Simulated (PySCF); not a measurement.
## Finite-field polarisability of At²⁺ (astatine, charge +2)

[Xe] 4f14 5d10 6s2 6p3, high-spin 4S determinant. Calculation: PySCF 2.14, in aug-cc-pVTZ-PP with ECP60MDF (6s5p4d2f, 55 functions); scalar relativity through the core potential. Frozen: 5s2 5p6 5d10. Energy changes in a uniform field (μhartree):

| axis | F (au) | HF | MP2 | CCSD | CCSD(T) |
| --- | --- | --- | --- | --- | --- |
| x | 0.0035 | -97.432 | -97.710 | -97.861 | -97.895 |
| x | 0.007 | -389.788 | -390.903 | -391.507 | -391.643 |

Derive α along x at CCSD(T) from the two fields.

With ΔE = −αF²/2 − γF⁴/24, α = −(16 ΔE(F) − ΔE(2F))/(6F²) = 15.98 bohr³.

And the mean polarisability at each level?

HF 15.91, MP2 15.95, CCSD 15.98, CCSD(T) 15.98 bohr³.

Spin-orbit coupling is strong in this species (close to jj coupling), so the high-spin LS determinant is a model state, not a physical level.
